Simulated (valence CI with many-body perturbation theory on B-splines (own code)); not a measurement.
**Rn46+: E2, M1 decay**

Calculated by configuration interaction combined with many-body perturbation theory (CI+MBPT): four valence electrons over a frozen Dirac-Fock core [Kr], a basis of 9 s, 9 p, 10 d, 8 f, 5 g, 3 h, 1 i functions for each j, with the one-electron correlation potential Σ1 (screened to all orders), the two-electron term Σ2, the three-electron term Σ3, Breit, model QED; selected single and double excitations, second order for the rest (own B-spline code, finite nucleus).

No measured spectrum was set against this ion. As an estimate, large intervals hold to a few tenths of a per cent, small ones and those within an open d or f shell to about a per cent. The list stops below the first excitations out of the core. Only levels of the ground parity were solved; by the run's estimate the other parity begins above the list, which can be wrong where configurations are misplaced.

Lines 51 to 100 of 101 in falling wavelength, among levels below 163.50 eV, chosen from the decays that carry over 1 % of a level's rate. Wavelengths and rates use the calculated energies. Electric multipoles are in the length gauge, E1 and E2 with the static RPA response of the core. Weak lines are less certain than strong ones. Lines between different terms over intervals too small for the method are left out, as are lines whose strength nearly cancels. The highest levels of a list are the least certain. Branching is blank where the lifetime is uncertain.

Levels are named by their leading jj configuration (3d3/2^4 stands for four electrons in 3d with j = 3/2), which in mixed levels can hold well under half, so a name can repeat and another be missing. Letters in brackets count levels of one name in rising energy.

| λ vac (Å) | Upper | Lower | Type | A (s⁻¹) | Branch % |
| --- | --- | --- | --- | --- | --- |
| 304.6 | (4d3/2^2 4d5/2^2) J=6 | (4d3/2^3 4d5/2) J=4 | E2 | 1.11e+02 | 85.1 |
| 302.5 | (4d3/2^2 4d5/2^2) J=2 [b] | (4d3/2^3 4d5/2) J=3 | M1 | 3.48e+03 | 1.9 |
| 300.5 | (4d3/2^2 4d5/2^2) J=3 [b] | (4d3/2^3 4d5/2) J=2 | M1 | 1.15e+04 | 2.9 |
| 298.6 | (4d3/2 4d5/2^3) J=3 [b] | (4d3/2^2 4d5/2^2) J=2 [b] | M1 | 1.45e+05 | 17.4 |
| 297.2 | (4d3/2 4d5/2^3) J=5 | (4d3/2^2 4d5/2^2) J=5 | M1 | 1.91e+05 | 27.0 |
| 296.9 | (4d3/2 4d5/2^3) J=2 [a] | (4d3/2^2 4d5/2^2) J=3 [b] | M1 | 3.31e+05 | 29.8 |
| 294.2 | (4d3/2 4d5/2^3) J=3 [b] | (4d3/2^2 4d5/2^2) J=4 [b] | M1 | 1.11e+05 | 13.3 |
| 293.6 | (4d3/2 4d5/2^3) J=1 [b] | (4d3/2^2 4d5/2^2) J=2 [c] | M1 | 3.01e+05 | 30.3 |
| 293.6 | (4d3/2 4d5/2^3) J=6 | (4d3/2^2 4d5/2^2) J=5 | M1 | 3.20e+05 | 54.1 |
| 292.4 | (4d3/2 4d5/2^3) J=3 [c] | (4d3/2^2 4d5/2^2) J=2 [c] | M1 | 2.18e+05 | 30.8 |
| 291.8 | (4d3/2^2 4d5/2^2) J=2 [b] | (4d3/2^3 4d5/2) J=2 | M1 | 1.56e+05 | 83.5 |
| 291.7 | (4d3/2^2 4d5/2^2) J=3 [b] | (4d3/2^3 4d5/2) J=4 | M1 | 3.01e+05 | 75.6 |
| 290.0 | (4d3/2 4d5/2^3) J=3 [b] | (4d3/2^2 4d5/2^2) J=3 [b] | M1 | 3.22e+05 | 38.6 |
| 289.5 | (4d3/2 4d5/2^3) J=3 [a] | (4d3/2^2 4d5/2^2) J=2 [a] | M1 | 8.10e+05 | 57.1 |
| 287.5 | (4d3/2^2 4d5/2^2) J=4 [b] | (4d3/2^3 4d5/2) J=4 | M1 | 2.53e+03 |  |
| 286.7 | (4d3/2 4d5/2^3) J=2 [a] | (4d3/2^2 4d5/2^2) J=1 | M1 | 1.27e+05 | 11.5 |
| 283.6 | (4d3/2^3 4d5/2) J=2 | (4d3/2^4) J=0 | E2 | 5.85e+02 | 17.4 |
| 279.3 | (4d3/2 4d5/2^3) J=2 [b] | (4d3/2^2 4d5/2^2) J=2 [c] | M1 | 3.37e+05 | 47.3 |
| 278.6 | (4d3/2 4d5/2^3) J=5 | (4d3/2^2 4d5/2^2) J=4 [a] | M1 | 1.19e+05 | 16.9 |
| 274.2 | (4d3/2 4d5/2^3) J=1 [a] | (4d3/2^2 4d5/2^2) J=2 [a] | M1 | 7.09e+05 | 40.5 |
| 273.9 | (4d3/2 4d5/2^3) J=1 [a] | (4d3/2^2 4d5/2^2) J=0 [a] | M1 | 6.34e+05 | 36.3 |
| 263.9 | (4d3/2^2 4d5/2^2) J=2 [c] | (4d3/2^3 4d5/2) J=3 | M1 | 5.29e+05 | 74.1 |
| 261.0 | (4d3/2 4d5/2^3) J=2 [a] | (4d3/2^2 4d5/2^2) J=3 [a] | M1 | 2.91e+05 | 26.2 |
| 260.7 | (4d3/2 4d5/2^3) J=0 | (4d3/2^2 4d5/2^2) J=1 | M1 | 6.43e+05 | 98.9 |
| 257.1 | (4d3/2 4d5/2^3) J=1 [b] | (4d3/2^2 4d5/2^2) J=2 [b] | M1 | 2.10e+04 | 2.1 |
| 255.7 | (4d3/2^2 4d5/2^2) J=2 [c] | (4d3/2^3 4d5/2) J=2 | M1 | 1.78e+05 | 24.9 |
| 255.6 | (4d3/2 4d5/2^3) J=3 [b] | (4d3/2^2 4d5/2^2) J=3 [a] | M1 | 8.64e+04 | 10.4 |
| 252.9 | (4d3/2 4d5/2^3) J=3 [c] | (4d3/2^2 4d5/2^2) J=4 [b] | M1 | 3.60e+04 | 5.1 |
| 252.5 | (4d3/2 4d5/2^3) J=3 [b] | (4d3/2^2 4d5/2^2) J=4 [a] | M1 | 9.82e+04 | 11.8 |
| 251.6 | (4d3/2^2 4d5/2^2) J=4 [c] | (4d3/2^3 4d5/2) J=3 | M1 | 1.87e+05 | 96.4 |
| 248.4 | (4d3/2^2 4d5/2^2) J=2 [b] | (4d3/2^3 4d5/2) J=1 | M1 | 2.39e+04 | 12.8 |
| 247.0 | (4d3/2 4d5/2^3) J=4 [b] | (4d3/2^2 4d5/2^2) J=3 [b] | M1 | 2.17e+05 | 27.9 |
| 246.1 | (4d3/2 4d5/2^3) J=2 [b] | (4d3/2^2 4d5/2^2) J=2 [b] | M1 | 2.21e+04 | 3.1 |
| 244.1 | (4d3/2 4d5/2^3) J=3 [b] | (4d3/2^2 4d5/2^2) J=2 [a] | M1 | 2.03e+04 | 2.4 |
| 243.4 | (4d3/2 4d5/2^3) J=1 [b] | (4d3/2^2 4d5/2^2) J=1 | M1 | 1.59e+05 | 16.0 |
| 240.2 | (4d3/2 4d5/2^3) J=2 [b] | (4d3/2^2 4d5/2^2) J=3 [b] | M1 | 6.61e+04 | 9.3 |
| 233.4 | (4d3/2 4d5/2^3) J=2 [b] | (4d3/2^2 4d5/2^2) J=1 | M1 | 1.39e+05 | 19.5 |
| 230.7 | (4d3/2 4d5/2^3) J=4 [b] | (4d3/2^2 4d5/2^2) J=5 | M1 | 2.62e+05 | 33.6 |
| 224.5 | (4d3/2^2 4d5/2^2) J=2 [d] | (4d3/2^3 4d5/2) J=3 | M1 | 9.25e+03 | 21.6 |
| 224.5 | (4d3/2^2 4d5/2^2) J=2 [d] | (4d3/2^3 4d5/2) J=3 | E2 | 1.37e+03 | 3.2 |
| 223.8 | (4d3/2 4d5/2^3) J=3 [c] | (4d3/2^2 4d5/2^2) J=3 [a] | M1 | 4.91e+04 | 6.9 |
| 221.6 | (4d3/2 4d5/2^3) J=4 [b] | (4d3/2^2 4d5/2^2) J=3 [a] | M1 | 1.68e+04 | 2.2 |
| 219.3 | (4d3/2 4d5/2^3) J=4 [b] | (4d3/2^2 4d5/2^2) J=4 [a] | M1 | 6.22e+04 | 8.0 |
| 218.5 | (4d3/2^2 4d5/2^2) J=2 [d] | (4d3/2^3 4d5/2) J=2 | M1 | 2.20e+04 | 51.4 |
| 216.1 | (4d3/2 4d5/2^3) J=2 [b] | (4d3/2^2 4d5/2^2) J=3 [a] | M1 | 1.05e+05 | 14.7 |
| 215.7 | (4d3/2 4d5/2^3) J=1 [b] | (4d3/2^2 4d5/2^2) J=2 [a] | M1 | 1.93e+05 | 19.4 |
| 215.5 | (4d3/2 4d5/2^3) J=1 [b] | (4d3/2^2 4d5/2^2) J=0 [a] | M1 | 6.10e+04 | 6.1 |
| 193.3 | (4d3/2^2 4d5/2^2) J=2 [d] | (4d3/2^3 4d5/2) J=1 | M1 | 1.11e+03 | 2.6 |
| 191.9 | (4d3/2^2 4d5/2^2) J=0 [b] | (4d3/2^3 4d5/2) J=2 | E2 | 4.57e+03 | 2.1 |
| 172.2 | (4d3/2^2 4d5/2^2) J=0 [b] | (4d3/2^3 4d5/2) J=1 | M1 | 1.73e+05 | 79.0 |

Cost: the run behind this needed 2.3 min (wall time) on one thread of Arm Neoverse V1. The host was shared, so the time is rough.
